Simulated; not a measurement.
A set of 12 reactions (substitution), with CCSD(T)/CBS values in kJ/mol:

| reaction | ΔE |
| --- | --- |
| `[CH3][GeH]([Cl])[I]` + `C[O][W](=[NH])(=[NH])[OH]` → `C[O][W](=[NH])(=[NH])[O]C` + `[Cl][GeH2][I]` | 99.8 |
| `C=C(C)C(C)C` + CH₃OH → `C=C(C)OC` + `CCC` | 7.3 |
| `CC(C)[NH][Hf]([F])([Cl])[Cl]` + `OB(O)Cl` → `CC(C)OB(O)Cl` + `[NH2][Hf]([F])([Cl])[Cl]` | 12.0 |
| `CS[SiH](N)F` + `[OH][GeH2][SH]` → `C[O][GeH2][SH]` + `N[SiH](F)S` | 40.8 |
| `OC(F)(F)Cl` + NH₃ → `NC(O)(F)F` + HCl | -47.0 |
| `CCBCC` + `CN[SiH2]O` → `CN[SiH2]OC` + `CBCC` | 45.0 |
| `FCCCS` + `OC(F)(F)F` → `FCCOC(F)(F)F` + CH₃SH | 52.3 |
| `FC1=CN1` + `[SiH3]S` → `[SiH3]SC1=CN1` + H–F | -76.9 |
| `C=C(C)C(C)C` + H₂Se → `C=C(C)[SeH]` + `CCC` | 9.9 |
| `OC/C(O)=N\[SiH3]` + `O[SiH2]S` → `OCO[SiH2]S` + `O/C=N/[SiH3]` | 31.8 |
| `C[C](=O)[SnH3]` + NH₃ → `N[C](=O)[SnH3]` + CH₄ | -53.0 |
| `BC/C=C(/C)F` + HBr → `BCBr` + `C=C(C)F` | 9.1 |

Computed with an electronic-structure code on PBE0-D4/def2-TZVP structures; ΔE is electronic, products minus reactants. CBS: MP2 limit from def2 TZ/QZ plus the TZ coupled-cluster correction, frozen cores. This one scheme is used for every species. Double bonds are as drawn, so ΔE can hold a change between cis and trans. DFT in def2-TZVPP. B3LYP here is the variant with VWN-RPA as its local correlation; programs differ in this. def2 core potentials past Kr. For Br, Ge, Hf, I, Se, Sn, W outer-core shells are correlated without core-valence functions, which leaves a few kJ/mol of doubt a bond. Scalar relativity is left out up to krypton. One conformer a species, not always the lowest. Close contacts that the SMILES don't draw, and that count in the energies: Br···B 2.32 Å in `BCBr`.

Problem. Give the mean, mean absolute and largest difference (level minus CCSD(T)/CBS, kJ/mol) for: r2SCAN-D4, PBE0-D4, ωB97X-V, ωB97M-V, r2SCAN, PBE0, B3LYP, HF/def2-TZVPP, SCS-MP2/def2-TZVPP, CCSD(T)/def2-TZVPP, HF/def2-QZVPP, SCS-MP2/def2-QZVPP, MP2/CBS(def2), CCSD/CBS(def2). (Best estimate.)

Solution. Computed: 
| level | mean | mean absolute | largest |
| --- | --- | --- | --- |
| r2SCAN-D4 | -2.5 | 7.1 | -16.5 |
| PBE0-D4 | -1.4 | 4.7 | -12.1 |
| ωB97X-V | -2.8 | 6.9 | 18.6 |
| ωB97M-V | -1.1 | 4.9 | 16.6 |
| r2SCAN | -2.9 | 7.6 | -18.5 |
| PBE0 | -2.3 | 6.2 | 17.4 |
| B3LYP | -6.5 | 11.0 | 26.3 |
| HF/def2-TZVPP | -8.8 | 14.2 | 32.6 |
| SCS-MP2/def2-TZVPP | -1.7 | 2.4 | -4.7 |
| CCSD(T)/def2-TZVPP | -1.1 | 3.0 | 7.5 |
| HF/def2-QZVPP | -8.7 | 14.2 | 32.7 |
| SCS-MP2/def2-QZVPP | -0.9 | 1.3 | -4.2 |
| MP2/CBS(def2) | 2.1 | 6.0 | -16.4 |
| CCSD/CBS(def2) | -0.5 | 1.4 | 4.0 |

The largest T1 diagnostic in the set is 0.020, for `C[O][W](=[NH])(=[NH])[OH]` (customary mark 0.02).

CCSD(T)/CBS is a level of theory with its own doubt, and the functionals carry their triple-zeta basis error, so these figures describe this set and don't rank the functionals.

Wall-clock times of runs on species here (2 to 18 atoms): PBE0-D4/def2-TZVPP single point (45 runs), 0.15 to 14 s each on 2 to 4 threads, plus one NVIDIA H100 GPU for 7 of the runs; wB97X-V/def2-TZVPP single point (45 runs), 0.4 to 28 s each on 2 to 4 threads, plus one NVIDIA H100 GPU for 7 of the runs; MP2/def2-QZVPP single point (36 runs), 3.1 s to 1.7 min each on 2 to 4 threads, plus one NVIDIA H100 GPU for 8 of the runs; PBE0-D4/def2-TZVP vibrational analysis (32 runs), 1.2 s to 6.5 min each on 2 to 4 threads, plus one NVIDIA H100 GPU for 2 of the runs. They ran on various AMD EPYC, Arm Neoverse and Intel Xeon processors (where recorded). Some hosts and some GPUs were shared, and the program was a development build.
